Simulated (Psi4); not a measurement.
Br3In, charge +1, doublet, geometry from GFN2-xTB (such geometries of metal compounds can be far from the true shape) (a state made from the parent by changing its charge; the spin is typed, not shown lowest) (core potentials on In).

Input for Psi4:
```
memory 2 GB

molecule {
1 2
In    0.00000000    0.00000000   -0.00000000
Br   -2.04620872   -1.53155503   -0.20004307
Br    0.00668549    2.28790169   -1.15676676
Br    2.03952323   -0.75634665    1.35680983
}

set {
  basis def2-qzvp
  reference uks
}

energy('pbe0')
print_variables()
```

Predict the number of basis functions from PBE0/def2-QZVP run with Psi4 1.11.

307

Estimate the <S^2> that PBE0/def2-QZVP returns for this input.

0.755

Give the total energy at the level PBE0/def2-QZVP.

-7911.647773 Ha

What nuclear repulsion energy does PBE0/def2-QZVP give?

893.0874 Eh

These values belong to the state on which the SCF converged, which isn't shown to be the lowest.

Roughly what does it cost on one core?

very roughly 100 core-seconds.
